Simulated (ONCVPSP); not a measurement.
# Scattering properties, ONCV potential for zinc

zinc, optimised norm-conserving Vanderbilt (ONCV), made with ONCVPSP 4.0.1 (PBE, scalar-relativistic). Core [Ar] 3d10, reference 4s2. Waves: 4s: rc 1.75 bohr, ncon 4, nbas 7, qcut 4.4 1/bohr, 2 projectors, debl 2.9 Ha; p scattering state at 0.22 Ha: rc 1.65 bohr, ncon 4, nbas 8, qcut 4.2 1/bohr, 2 projectors, debl 0.8 Ha; d scattering state at 0.47 Ha: rc 1.90 bohr, ncon 4, nbas 8, qcut 5.6 1/bohr, 2 projectors, debl 1 Ha. Local part: polynomial inside 1.55 bohr (lpopt 1, dvloc0 0 Ha). Core correction: none.

The phase is arctan(r·R′/R) of the radial function R(r), unwrapped; energies in Ha, scanned from -2 to 5 Ha. A pole is an energy at which the radial function vanishes at the test radius. The pseudo phase is shifted by a multiple of π to meet the all-electron one at the reference energy, and phase errors are pseudo minus all-electron; the curves can meet again beyond the range given. Levels narrower than the energy grid can be missing from the lists of poles.

| channel | radius (bohr) | reference energy (Ha) | poles, all-electron | poles, pseudo | unbroken range about the reference energy with phases within 0.05 rad | phase error 1 Ha above the reference energy (rad) |
| --- | --- | --- | --- | --- | --- | --- |
| s | 1.77 | -0.22 | 2.77 | 2.77, 4.75 | below 4.2 | -0.001 |
| p | 1.67 | 0.22 | 4.37 | 4.53 | above -1.8 | +0.000 |
| d | 1.93 | 0.47 | -0.24, 3.97 | -0.16, 4.59 | -0.1 to 4.2 | +0.000 |

Note: ghosts flagged at negative energy: p at -59.0 eV, d at -7.1 eV; GHOST(+) flagged for s at 124.7 eV. A true bound ghost makes a file unfit for plane-wave use.

Phases in the s channel:

```tsv
E (Ha)	all-electron	pseudo
-1.98	1.084	1.077
-1.80	1.039	1.033
-1.62	0.983	0.978
-1.44	0.913	0.908
-1.26	0.823	0.819
-1.08	0.705	0.701
-0.90	0.546	0.543
-0.72	0.338	0.336
-0.54	0.076	0.075
-0.36	-0.216	-0.216
-0.18	-0.495	-0.495
0.00	-0.727	-0.727
0.18	-0.905	-0.906
0.36	-1.039	-1.040
0.54	-1.141	-1.142
0.72	-1.219	-1.220
0.90	-1.281	-1.282
1.08	-1.331	-1.333
1.26	-1.373	-1.374
1.44	-1.408	-1.409
1.62	-1.438	-1.439
1.80	-1.465	-1.465
1.98	-1.488	-1.489
2.16	-1.509	-1.510
2.34	-1.529	-1.529
2.52	-1.547	-1.547
2.70	-1.564	-1.564
2.88	-1.580	-1.580
3.06	-1.596	-1.596
3.24	-1.611	-1.613
3.42	-1.627	-1.629
3.60	-1.643	-1.647
3.78	-1.659	-1.667
3.96	-1.676	-1.692
4.14	-1.694	-1.728
4.32	-1.713	-1.802
4.50	-1.734	-2.401
4.68	-1.758	-4.649
4.86	-1.784	-4.769
```

The ONCVPSP run behind this needed 3.9 s on one thread (processor not recorded).
